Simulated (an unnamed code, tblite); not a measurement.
Cost and result up the ladder for Hf(vinyl)4 (C₈H₁₂Hf) (21 atoms). Charge 0, multiplicity 1. Geometry: PBE0-D4/def2-SVP.

```xyz
21

Hf    0.001    0.002    0.002
C     1.571   -0.628   -1.396
C     2.174    0.545   -1.653
H     1.906   -1.520   -1.940
H     1.881    1.477   -1.131
H     2.990    0.698   -2.375
C     0.999    0.676    1.836
C     1.527   -0.476    2.279
H     1.104    1.574    2.456
H     1.457   -1.414    1.692
H     2.068   -0.607    3.228
C    -1.365   -1.661    0.432
C    -1.726   -2.027   -0.809
H    -1.728   -2.254    1.280
H    -1.394   -1.463   -1.703
H    -2.365   -2.887   -1.060
C    -1.199    1.622   -0.864
C    -1.978    1.954    0.179
H    -1.272    2.217   -1.782
H    -1.953    1.385    1.130
H    -2.698    2.786    0.199
```

The unnamed code on 4 threads of Arm Neoverse V2 on a shared host; xTB runs through tblite. Times are rough, summed over both states, and most runs start from the orbitals of an earlier one. PBE0-D4/def2-TZVP serves as the yardstick here, not as an exact answer. The other state is a triplet at its own geometry.

In the def2 sets Hf takes a core potential; there is no spin–orbit coupling. The xTB rows come from tblite.

xTB has no spin-polarisation term.

| level | functions | wall time | triplet − singlet (eV) | difference from PBE0-D4/def2-TZVP (eV) |
| --- | --- | --- | --- | --- |
| GFN2-xTB | 53 | – | 2.79 | 0.62 |
| GFN1-xTB | 65 | – | 2.71 | 0.53 |
| PBE-D4/def2-TZVP | 360 | 18 s | 2.20 | 0.03 |
| r2SCAN-D4/def2-TZVP (with forces) | 360 | 42 s | 2.03 | -0.15 |
| PBE0-D4/def2-TZVP | 360 | 46 s | 2.18 | 0.00 |
| BHLYP-D4/def2-TZVP | 360 | 49 s | 2.21 | 0.03 |
